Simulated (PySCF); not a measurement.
C$_{2}$H$_{10}$AlNO$_{2}$Si (SMILES N[SiH2]C[CH2][Al]([OH])[OH]), singlet, geometry from GFN2-xTB (such geometries of metal compounds can be far from the true shape); CASSCF(8,7)/STO-3G in PySCF.

Starting point, a job that works:

Here is a job for PySCF.
```python
from pyscf import gto, scf, mcscf
import numpy

mol = gto.Mole()
mol.atom = '''
    Si    2.50636392   -0.64083132    0.25789493
    N     3.72199979    0.29094144   -0.53592024
    C     0.84491486    0.18519282   -0.14033300
    C    -0.32957007   -0.63673799    0.38632084
    Al   -2.12157586    0.19525777    0.01130257
    O    -3.45243213   -0.64243544    0.50511097
    O    -2.16127075    1.65435803   -0.75395088
    H     2.64938637   -0.74455835    1.72359047
    H     2.61503093   -1.98048634   -0.32623456
    H     4.67794008   -0.01903425   -0.47948845
    H     3.68805804    1.29559105   -0.47300582
    H     0.74513212    0.31529439   -1.21850547
    H     0.80565515    1.18788968    0.28903104
    H    -0.22754237   -0.78877043    1.46387366
    H    -0.30700881   -1.64027836   -0.04550682
    H    -4.23258961   -1.10251818    0.77476282
    H    -2.15911504    2.48745818   -1.19974521
'''
mol.basis = 'sto-3g'
mol.verbose = 4
mol.build()

mf = scf.RHF(mol)
mf.kernel()
mc = mcscf.CASSCF(mf, 7, 8)
mc.fix_spin_(ss=0.0)
mc.kernel()
occ = numpy.linalg.eigvalsh(mc.fcisolver.make_rdm1(mc.ci, mc.ncas, mc.nelecas))[::-1]
ss = mc.fcisolver.spin_square(mc.ci, mc.ncas, mc.nelecas)[0]
print('natural occupations', occ.round(4), ' <S^2>', round(ss, 4))
```

It converges to -806.77504 Eh.

Edit:
```diff
 mf.kernel()
-mc = mcscf.CASSCF(mf, 7, 8)
+mc = mcscf.CASSCF(mf, 54, 8)
 mc.fix_spin_(ss=0.0)
```

Question: Predict the outcome of the edited job.

Answer: The active space reaches past the basis. The run stops with an error: `AssertionError`.

Edit:
```diff
 mc.fix_spin_(ss=0.0)
+mc.max_cycle_macro = 1
 mc.kernel()
```

Question: What does the program do after this edit?

Answer: max_cycle_macro is too small. The run doesn't converge: `1-step CASSCF not converged,   1 macro ( 21 JK   4 micro) steps`.

Edit:
```diff
 mf.kernel()
-mc = mcscf.CASSCF(mf, 7, 8)
+mc = mcscf.CASSCF(mf, 7, 9)
 mc.fix_spin_(ss=0.0)
```

Question: Predict the outcome of the edited job.

Answer: The active electrons leave an odd number for the core. The run stops with an error: `AssertionError`.
